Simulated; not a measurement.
Reaction (silylene formation by 1,1-elimination): `N#COC(F)[SiH3]` → `N#COCF` + `[SiH2]`

Gas-phase electronic energies from the program, PBE0-D4/def2-TZVP geometries. CCSD(T)/CBS is the MP2 limit (def2-TZVPP, def2-QZVPP) plus CCSD(T) − MP2 in def2-TZVPP, frozen cores. This one scheme is used for every species. DFT in def2-TZVPP. One conformer a species, not always the lowest.

`N#COC(F)[SiH3]`:

Cartesian coordinates in Å:
```
N 2.121 0.407 -2.675
C 1.635 0.125 -1.669
O 1.115 -0.232 -0.544
C -0.099 0.439 -0.178
F 0.222 1.694 0.251
Si -0.921 -0.572 1.231
H -0.715 0.547 -1.076
H 0.053 -0.685 2.340
H -2.131 0.178 1.639
H -1.280 -1.900 0.680
```

`N#COCF`:

Cartesian coordinates in Å:
```
N 2.143 0.693 -1.084
C 1.037 0.394 -0.950
O -0.202 0.054 -0.851
C -0.647 -0.285 0.454
F -0.807 0.839 1.183
H -1.612 -0.768 0.306
H 0.088 -0.927 0.943
```

`[SiH2]`:

```xyz
3

Si   -0.380   -0.602    0.016
H    -0.731    0.880   -0.079
H     1.110   -0.278    0.062
```

```json
{"level": "PBE-D4", "ΔE (eV)": "2.20"}
{"level": "r2SCAN-D4", "ΔE (eV)": "2.36"}
{"level": "HF/def2-TZVPP", "ΔE (eV)": "1.90"}
{"level": "SCS-MP2/def2-TZVPP", "ΔE (eV)": "2.13"}
```

Q: What does CCSD(T)/CBS give? (Best estimate.)

A: Computed: +2.15 eV. The listed levels differ from it by 0.05, 0.21, -0.25, -0.02 eV.

Largest T1 diagnostic among the species: 0.014.

In def2-TZVPP, CCSD(T) changes the Hartree–Fock value by +0.17 eV (the triples alone add +0.05 eV) and MP2 changes it by +0.35 eV. From PBE to PBE0 (25 % exact exchange), in def2-TZVPP and without D4, ΔE moves by +0.05 eV. The D4 term adds +0.12 eV with B3LYP and +0.07 eV with PBE0; it sums over pairs of atoms, weighted by their polarisabilities, and B3LYP, whose exchange is more repulsive, gets the larger term.

B3LYP here is the variant with VWN-RPA as its local correlation; programs differ in this.

CCSD(T)/CBS has its own doubt, a few kJ/mol and more with outer-core shells, so smaller differences from it don't rank the levels.

Wall-clock times of runs on species here (3 to 10 atoms): PBE0-D4/def2-TZVP vibrational analysis, 0.9 s on 2 threads; PBE0-D4/def2-TZVPP single point (3 runs), 0.25 to 3.4 s each on 2 to 4 threads; CCSD(T)/def2-QZVPP single point (2 runs), 2.1 to 21 s each on 2 threads, plus one NVIDIA H100 GPU for one of the runs; MP2/def2-QZVPP single point, 34 s on 4 threads. They ran on AMD EPYC 7R13 or Arm Neoverse V1 (where recorded). Some hosts and some GPUs were shared, and the program was a development build.
